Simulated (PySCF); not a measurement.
PBEsol on Po (polonium, neutral), [Xe] 4f14 5d10 6s2 6p3 6d1, high-spin 5D determinant (an excited configuration). All numbers are calculated (PySCF 2.14, scalar relativity through the core potential, in aug-cc-pVTZ-PP with ECP60MDF).

```
cycle= 1 E= -237.34425854204  delta_E= -0.00984  |g|= 0.0173  |ddm|= 0.528
cycle= 2 E= -237.344348799558  delta_E= -9.03e-05  |g|= 0.00714  |ddm|= 0.0533
cycle= 3 E= -237.344360342642  delta_E= -1.15e-05  |g|= 0.00114  |ddm|= 0.0123
cycle= 4 E= -237.344360975257  delta_E= -6.33e-07  |g|= 4.55e-05  |ddm|= 0.00344
cycle= 5 E= -237.344360976901  delta_E= -1.64e-09  |g|= 3.34e-06  |ddm|= 0.0002
cycle= 6 E= -237.344360976912  delta_E= -1.18e-11  |g|= 3.52e-07  |ddm|= 1.93e-05
converged SCF energy = -237.344360976912  <S^2> = 6.0013112  2S+1 = 5.0005245
```

Highest occupied orbital energy: 0.022 eV; ⟨L²⟩ = 6.01; populations by l: s 4.00, p 9.00, d 11.00, f 0.00.

(1) Can this result be used?

Answers

(1) Not for this state. Self-consistency was reached. Energies and moments cover only the electrons outside the core potential. Spin-orbit coupling is strong in this species (close to jj coupling), so the high-spin LS determinant is a model state, not a physical level. The outer electron is Rydberg-like, and this basis confines it to a smaller radius and binds it less than a complete one would. At PBEsol the highest occupied level has a positive energy, so only the finite basis holds that electron; for this excited configuration the basis is too tight for the outer shell.
